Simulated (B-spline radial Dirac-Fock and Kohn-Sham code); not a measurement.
Method: multi-electron Dirac-Fock with separately optimised hole states, Breit and Lamb-shift corrections added in first order. Computed with a radial atomic solver. Electron correlation is not included.

Question: Identify the element and charge state from the binding energies below (tabulated ground configuration; the least bound level is included).

| level | binding energy (eV) |
| --- | --- |
| 2s | 19535.1 |
| 2p3/2 | 15741.1 |
| 3d3/2 | 3542.9 |
| 4p3/2 | 1170.5 |
| 4d5/2 | 893.0 |
| 5s | 525.0 |
| 5d | 326.6 |

Answer: Ra¹⁵⁺: Z = 88 with 73 electrons, [Xe] 4f14 5d5.

Question: Identify the element and charge state from the binding energies below (tabulated ground configuration; the least bound level is included).

```csv
level,binding energy (eV)
1s,103386.5
3s,6848.0
3p1/2,6521.9
3d3/2,5331.4
4s,3080.9
4p3/2,2716.7
4d,2468.8
```

Answer: Fr⁴⁶⁺: Z = 87 with 41 electrons, [Kr] 4d5. The hydrogen-like estimate √(E/Ry) = 87.2 for the K level lies 0.2 above Z (screening lowers it, relativity raises it); the outermost level, at 2468.8 eV, fixes the charge.
